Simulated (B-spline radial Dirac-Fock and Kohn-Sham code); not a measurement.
**X-ray lines that fill the K vacancy in No⁺**

System: nobelium as No⁺, configuration 1s2 2s2 2p6 3s2 3p6 3d10 4s2 4p6 4d10 4f14 5s2 5p6 5d10 5f14 6s2 6p6 6d1 (not the ground configuration).

Calculated with a radial B-spline solver, using a relativistic independent-particle model: LDA orbitals of the hole state, radiative multipoles to third order, Auger rates from the Coulomb interaction with a continuum orbital, Dirac-Fock energies.

```tsv
line	multipole	energy (eV)	rate (s⁻¹)	share (%)
K-L1	M1	119969.2	5.33e+14	0.257
K-L2	E1	120944.0	6.36e+16	30.6
K-L3	E1	127349.8	9.64e+16	46.4
K-M1	M1	141516.1	1.73e+14	0.0831
K-M2	E1	141961.5	1.12e+16	5.37
K-M3	E1	143488.3	2.26e+16	10.9
K-M4	E2	144169.7	4.94e+14	0.238
K-M5	E2	144455.3	5.27e+14	0.253
K-N1	M1	147097.1	5.23e+13	0.0252
K-N2	E1	147305.1	2.86e+15	1.38
K-N3	E1	147726.6	6.16e+15	2.97
K-N4	E2	148051.4	1.57e+14	0.0754
K-N5	E2	148125.4	1.68e+14	0.0810
K-O2	E1	148794.4	7.59e+14	0.365
K-O3	E1	148903.2	1.62e+15	0.781
K-O4	E2	149033.1	3.72e+13	0.0179
K-O5	E2	149049.3	3.94e+13	0.0190
K-P2	E1	149160.3	1.28e+14	0.0614
K-P3	E1	149177.5	2.30e+14	0.111
```

The listed lines hold 100.0 % of the radiative rate. The radiative width is 137 eV in the length form and 140 eV in the velocity form; the two differ because the transition energies are not eigenvalue differences of the potential that gave the orbitals. Kα2/Kα1 is 0.660 and Kβ/Kα is 0.295.
